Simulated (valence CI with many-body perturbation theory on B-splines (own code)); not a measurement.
## Which ion has this spectrum?

A relativistic CI+MBPT calculation for an atom or ion with 24 electrons gives these levels (cm⁻¹):

```
J  Parity        E     g
4    even        0  1.20
2    even    89739  1.22
0    even   305300      
3    even  1442053  1.30
4    even  1442317  1.18
1    even  1497890  1.21
6    even  1513224  1.09
5    even  1518953  1.12
2    even  1604061  1.00
3    even  1618829  1.06
0    even  1707732      
4    even  1769230  1.04
1    even  1787057  1.27
3    even  1790923  1.05
```

The energies are calculated, and their last digits are not significant.

Which is it?
A. Ra64+
B. Pa67+
C. Pu70+
D. Ac65+

B. Pa67+, ground level (3d3/2^4 3d5/2^2) J=4.

Run time: the calculation behind this needed 3 min (wall time) on one thread of Intel Xeon at 2.3 GHz. The host was shared with other jobs.
